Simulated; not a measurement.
A set of 12 reactions (ligand exchange), with CCSD(T)/CBS values in kJ/mol:

| reaction | ΔE |
| --- | --- |
| `Cl[Si](Cl)(Cl)[SeH]` + `S[SiH2]Cl` → `Cl[SiH2]S[Si](Cl)(Cl)Cl` + H₂Se | -2.6 |
| `BC[SiH2]F` + `[NH2][AlH2]` → `BC[SiH2][NH][AlH2]` + H–F | 74.7 |
| `OB(F)[SiH2]S` + `[NH2][AlH2]` → `OB(F)[NH][AlH2]` + `[SiH3]S` | -118.3 |
| `B[SiH2][CH2][InH2]` + `CC[SeH]` → `B[Se]CC` + `[SiH3][CH2][InH2]` | -122.7 |
| `[OH][InH][B](Cl)Cl` + HBr → `[OH][InH][Br]` + `ClBCl` | -143.6 |
| `[CH3][Zn][O]C=N` + NH₃ → `[CH3][Zn][NH2]` + `N=CO` | 32.3 |
| `[CH3][InH][CH2]F` + H–F → `F[CH2][InH][F]` + CH₄ | -102.1 |
| `C[C@H](F)[Si@H](F)Cl` + CH₃SH → `CS[SiH](F)Cl` + `CCF` | -85.5 |
| `CC[SiH2]SC` + H₂Te → `CC[SiH2][TeH]` + CH₃SH | -6.6 |
| `C=C[Si](C)(N)O` + H–F → `C=C[Si](C)(O)F` + NH₃ | -97.0 |
| `[F][Sb]([F])[SiH3]` + H–F → `[F][Sb]([F])[F]` + SiH₄ | -76.8 |
| `N[SiH]([SiH3])S` + `O[Si]S` → `[SiH3]O[Si]S` + `N[SiH2]S` | -101.7 |

Program: an electronic-structure code. Geometries: PBE0-D4/def2-TZVP. ΔE: electronic, gas phase. CBS: MP2 limit from def2 TZ/QZ plus the TZ coupled-cluster correction, frozen cores. This one scheme is used for every species. DFT in def2-TZVPP. B3LYP here is the variant with VWN-RPA as its local correlation; programs differ in this. Elements past krypton have def2 core potentials. For Br, In, Sb, Se, Te outer-core shells are correlated without core-valence functions, which leaves a few kJ/mol of doubt a bond. Scalar relativity is left out up to krypton. Each species was taken in one conformer, which may not be the lowest.

Give the mean, mean absolute and largest difference (level minus CCSD(T)/CBS, kJ/mol) for: PBE-D4, r2SCAN-D4, PBE0-D4, B3LYP-D4, ωB97X-V, ωB97M-V, PBE, B3LYP, HF/def2-TZVPP, MP2/def2-TZVPP, CCSD/def2-TZVPP, HF/def2-QZVPP, SCS-MP2/def2-QZVPP, HF/CBS(def2). (Best estimate.)

Computed: 
```tsv
level	mean	mean absolute	largest
PBE-D4	4.3	6.8	27.8
r2SCAN-D4	-1.3	4.5	-15.3
PBE0-D4	2.6	4.3	18.4
B3LYP-D4	-1.0	3.6	-13.7
ωB97X-V	-0.6	4.6	-10.3
ωB97M-V	-1.1	3.6	-6.6
PBE	3.8	7.5	25.8
B3LYP	-1.7	7.2	-18.5
HF/def2-TZVPP	-8.0	15.5	-37.0
MP2/def2-TZVPP	-2.4	4.3	-11.4
CCSD/def2-TZVPP	0.2	2.7	-5.9
HF/def2-QZVPP	-8.8	16.7	-37.0
SCS-MP2/def2-QZVPP	-3.8	4.5	-13.4
HF/CBS(def2)	-8.9	16.9	-37.1
```

The largest T1 diagnostic in the set is 0.016, for `[CH3][Zn][O]C=N` (customary mark 0.02).

CCSD(T)/CBS is a level of theory with its own doubt, and the functionals carry their triple-zeta basis error, so these figures describe this set and don't rank the functionals.

Wall times of runs on species here (2 to 15 atoms): PBE-D4/def2-TZVPP single point (42 runs), 0.2 to 18 s each on 2 to 4 threads, plus one NVIDIA H100 GPU for 4 of the runs; B97M-V/def2-TZVPP single point (31 runs), 0.45 to 16 s each on 2 to 4 threads; CCSD(T)/def2-QZVPP single point (14 runs), 0.75 s to 9.2 min each on 2 to 4 threads, plus one NVIDIA H100 GPU for 3 of the runs; PBE0-D4/def2-TZVP vibrational analysis (31 runs), 1.2 s to 3.3 min each on 2 to 4 threads. They ran on various AMD EPYC, Arm Neoverse and Intel Xeon processors (where recorded). Some hosts and some GPUs were shared, and the program was a development build.
